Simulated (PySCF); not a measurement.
# Telling isomers of C5H7N3 apart by NMR

- coordinates at the GFN2-xTB level
- spin–spin couplings from B3LYP/pcJ-1 (spin–dipole term left out of most H,H and C,H couplings)
- shieldings: GIAO PBE0/pcSseg-1
- code: PySCF 2.14.0 with density-fitted response routines
- rapidly exchanging positions averaged, one computed conformer, relativity neglected, gas phase

Shifts are taken against calculated references (same method and geometry level): TMS for ¹H (σref 31.72), ¹³C (σref 186.93). Multiplet labels drop J under 1 Hz and among equivalent protons, and merge close values. Unscaled 3J(H,H) run several per cent high. Where no couplings were computed, multiplicities follow the n + 1 count of equivalent neighbours, and m marks all less simple cases (inequivalent or close neighbours, rings, F or P nearby). Shifts are as computed. Against solution values, carbons near 30 ppm lie about +3 ppm off and those near 130 ppm about +5 ppm. Of 1211 compounds with measured shifts, 218 miss one by over three times the rms of a fit or turn the order of signals round; such compounds aren't used in these exercises. OH and NH positions are gas-phase values without hydrogen bonding to other molecules.

(1) Tabulate the signals of `C=Cc1n[nH]nc1C`, `C=Cn1ncc(C)n1`, `Cc1cc(C)nnn1`, `C=Cc1cnn(C)n1`, `c1n[nH]nc1C1CC1` and their relative energies.

(2) What is the quickest way to tell C=Cc1n[nH]nc1C from C=Cc1cnn(C)n1?

(3) What is the quickest way to tell Cc1cc(C)nnn1 from c1n[nH]nc1C1CC1?

(4) What is the quickest way to tell C=Cc1cnn(C)n1 from c1n[nH]nc1C1CC1?

Answers

(1) 
```tsv
SMILES	carbon types	δC	δH	E rel. (kcal/mol)
C=Cc1n[nH]nc1C	2×C 1×CH 1×CH2 1×CH3	148.5, 146.7, 130.9, 123.8, 11.9	10.60 (br s, 1H), 6.87 (m, 1H), 6.80 (m, 1H), 5.70 (m, 1H), 2.51 (s, 3H)	0.0
C=Cn1ncc(C)n1	1×C 2×CH 1×CH2 1×CH3	150.7, 139.5, 139.3, 107.9, 13.2	7.52 (s, 1H), 7.36 (dd, 1H), 6.39 (dd, 1H), 5.20 (dd, 1H), 2.55 (s, 3H)	2.8
Cc1cc(C)nnn1	2×C 1×CH 2×CH3	161.1, 122.4, 24.3	7.12 (s, 1H), 2.87 (s, 6H)	12.1
C=Cc1cnn(C)n1	1×C 2×CH 1×CH2 1×CH3	150.2, 139.8, 132.5, 123.1, 41.9	7.49 (s, 1H), 6.76 (m, 1H), 6.73 (m, 1H), 5.61 (m, 1H), 4.28 (s, 3H)	4.0
c1n[nH]nc1C1CC1	1×C 2×CH 2×CH2	156.6, 137.4, 13.8, 10.0	10.67 (br s, 1H), 7.66 (s, 1H), 1.78 (m, 1H), 1.04 (m, 2H), 1.03 (m, 2H)	7.0
```

Energies are electronic energies at PBE0/pcSseg-1 on these geometries, without zero-point or thermal terms, each for the one conformer computed, which needn't be the lowest.

(2) Both give the same number of carbon signals, but DEPT or the intensities differ. The first has a methyl carbon on an aromatic ring (CH3) at 11.9 ppm, the second a methyl carbon bonded to N (CH3) at 41.9 ppm. Their most deshielded carbons lie at 148.5 and 150.2 ppm. In the proton spectra the most deshielded non-exchanging signals are 6.87 (m, 1H) and 7.49 (s, 1H).

(3) Count the carbon signals: 3 against 4. The first has a methyl carbon on an aromatic ring (CH3) at 24.3 ppm, the second a three-membered-ring carbon (CH2) at 13.8 ppm. Their most deshielded carbons lie at 161.1 and 156.6 ppm. In the proton spectra the most deshielded non-exchanging signals are 7.12 (s, 1H) and 7.66 (s, 1H).

(4) Count the carbon signals: 5 against 4. The first has a terminal =CH2 carbon at 123.1 ppm, the second a three-membered-ring carbon (CH2) at 13.8 ppm. Their most deshielded carbons lie at 150.2 and 156.6 ppm.

Wall times with 15 atoms in the input: PBE0/pcSseg-1 NMR shielding (5 runs), 26 to 55 s each; B3LYP/pcJ-1 indirect spin-spin coupling (4 runs), 71 s to 3.2 min each. They ran on one thread of various Arm Neoverse and Intel Xeon processors (where recorded). The times give a sense of scale, and aren't a controlled comparison. Some hosts were shared with other jobs.
